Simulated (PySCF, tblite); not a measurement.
Computed geometry: GFN2-xTB, gas phase. One conformer each, none proved a minimum here. Atom numbers follow the mapped SMILES.

**Question.** Rank these C–P bonds from shortest to longest.
A. P8–C9 in `[F:1][C:2]([F:3])([F:4])[CH2:5][CH2:6]/[P:7]=[P:8]/[C:9]([F:10])([F:11])[F:12]` with C2–C5–C6–P7 62°, C5–C6–P7–P8 68°
B. C2–P3 in `[CH:1]#[C:2][P@@:3]1(=[O:4])[CH2:5][C@H:6]1[SiH3:7]`
C. C2–P4 in `[CH2:1]=[C:2]([CH3:3])[P@H:4]([CH3:5])=[S:6]` with C1–C2–P4–C5 109°
D. C3–P4 in `[CH3:1][C@H:2]1[CH2:3][P@@H:4](=[S:5])[CH2:6]1` with C1–C2–C3–P4 141°, C2–C3–P4–S5 -140°, C3–P4–C6–C2 16°, C1–C2–C6–P4 -141°

**Answer.** B (1.758 Å), C (1.828 Å), D (1.854 Å), A (1.883 Å).

- 1.758 Å: drawn single, alkyne carbon to phosphoryl phosphorus
- 1.828 Å: drawn single, ends: fully substituted alkene carbon; phosphorus bonded to 2 C, S and H
- 1.854 Å: drawn single, ends: sp3 carbon bound to phosphorus; phosphorus bonded to 2 C, S and H, in a 4-membered ring
- 1.883 Å: drawn single, ends: phosphorus bonded to C and P; CF3 carbon

**Question.** Rank these C–Si bonds from shortest to longest.
A. C6–Si7 in `[CH:1]#[C:2][P@@:3]1(=[O:4])[CH2:5][C@H:6]1[SiH3:7]`
B. Si5–C6 in `[CH3:1][O:2][CH2:3][SiH2:4][SiH2:5][CH2:6][C:7]([F:8])([F:9])[F:10]` with C1–O2–C3–Si4 173°, O2–C3–Si4–Si5 -25°, C3–Si4–Si5–C6 -167°, Si4–Si5–C6–C7 -63°
C. C4–Si6 in `[CH3:1][O:2][Si@@H:3]([C@@H:4]([CH3:5])[SiH3:6])[C:7]([F:8])([F:9])[F:10]` with C1–O2–Si3–C4 -166°, O2–Si3–C4–C5 -79°

**Answer.** A (1.882 Å), C (1.922 Å), B (1.933 Å).

- 1.882 Å: drawn single, sp3 carbon bound to silicon to SiH3 silicon
- 1.922 Å: drawn single, sp3 carbon bound to silicon to SiH3 silicon
- 1.933 Å: drawn single, SiH2 silicon to sp3 carbon bound to silicon

**Question.** Order these C–P–C angles, narrowest first.
A. C3–P4–C6 in `[CH3:1][C@H:2]1[CH2:3][P@@H:4](=[S:5])[CH2:6]1` with C1–C2–C3–P4 141°, C2–C3–P4–S5 -140°, C3–P4–C6–C2 16°, C1–C2–C6–P4 -141°
B. C2–P3–C5 in `[CH:1]#[C:2][P@@:3]1(=[O:4])[CH2:5][C@H:6]1[SiH3:7]`
C. C2–P4–C5 in `[CH2:1]=[C:2]([CH3:3])[P@H:4]([CH3:5])=[S:6]` with C1–C2–P4–C5 109°

**Answer.** A (77.4°), C (105.5°), B (110.1°).

Cost: 5 of the runs behind this (inputs of 14 to 21 atoms) took 0.61 to 60 s of wall time each (median 3.2 s), on one thread of various AMD EPYC and Arm Neoverse processors (where recorded). Some hosts were shared with other jobs, which can slow a run.
